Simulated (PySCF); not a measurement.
From one molecule to another.

First species: C5H4ClN.
Structure used (GFN2-xTB), in Å, numbered top down from 1:
```xyz
11
C5H4ClN angstrom
Cl     2.7868    0.9330   -0.0926
C      1.1801    0.3041   -0.0406
C      0.0900    1.1622   -0.0129
C     -1.1775    0.6047    0.0288
C     -1.2919   -0.7776    0.0423
N     -0.2493   -1.5896    0.0159
C      0.9608   -1.0688   -0.0253
H      0.2345    2.2318   -0.0230
H     -2.0549    1.2321    0.0507
H     -2.2582   -1.2613    0.0766
H      1.7851   -1.7680   -0.0459
```

Second species: disiloxane, H6OSi2.
SMILES: `[SiH3]O[SiH3]`

Levels: CAM-B3LYP/def2-SVPD for dipole moment, HOMO energy, LUMO energy, HOMO–LUMO gap, static isotropic polarisability and electronic spatial extent ⟨r²⟩ about the centre of nuclear charge; TDDFT CAM-B3LYP/def2-SVPD for lowest singlet excitation; TDA CAM-B3LYP/def2-SVPD for lowest triplet excitation (Tamm–Dancoff); GFN2-xTB for rotational constant A and rotational constant C. Geometries: GFN2-xTB. All species are isolated and taken at one optimised geometry, non-relativistic unless stated. Electronic properties by PySCF.

Values for the first species:

* Dipole moment: 2.08 D
* HOMO energy: -8.81 eV
* LUMO energy: -0.11 eV
* HOMO–LUMO gap: 8.70 eV
* Lowest singlet excitation: 5.04 eV
* Lowest triplet excitation (Tamm–Dancoff): 4.15 eV
* Static isotropic polarisability: 75.4 au
* Electronic spatial extent ⟨r²⟩ about the centre of nuclear charge: 861 bohr²
* Rotational constant A: 5.938 GHz
* Rotational constant C: 1.269 GHz

(1) Estimate the same properties for the second species, and the change in each.

## Answers

(1) 
```tsv
property	first	second	second less first
dipole moment	2.08 D	0.15 D	-1.93 D
HOMO energy	-8.81 eV	-9.93 eV	-1.12 eV
LUMO energy	-0.11 eV	0.72 eV	+0.83 eV
HOMO–LUMO gap	8.70 eV	10.65 eV	+1.95 eV
lowest singlet excitation	5.04 eV	7.20 eV	+2.16 eV
lowest triplet excitation (Tamm–Dancoff)	4.15 eV	6.86 eV	+2.71 eV
static isotropic polarisability	75.4 au	55.6 au	-19.8 au
electronic spatial extent ⟨r²⟩ about the centre of nuclear charge	861 bohr²	469 bohr²	-392 bohr²
rotational constant A	5.938 GHz	41.843 GHz	+35.905 GHz
rotational constant C	1.269 GHz	2.866 GHz	+1.597 GHz
```

On the first: No computed singlet falls in the visible range (750 to 380 nm, 1.65 to 3.26 eV); S1 lies 1.78 eV above its blue end. S1 lies 3.66 eV below the HOMO–LUMO gap; its leading configuration is HOMO−1→LUMO, weight 0.97.

On the second: The dipole matches unit charges of opposite sign 0.03 Å apart (1 e·Å = 4.8032 D). S1 lies 3.45 eV below the HOMO–LUMO gap; its leading configuration is HOMO→LUMO, weight 0.93.

Of two timed runs behind this (TDDFT CAM-B3LYP/def2-SVPD; inputs of 9 to 11 atoms), the shorter took 7.6 s of wall time and the longer 17 s, on one thread (processor not recorded).
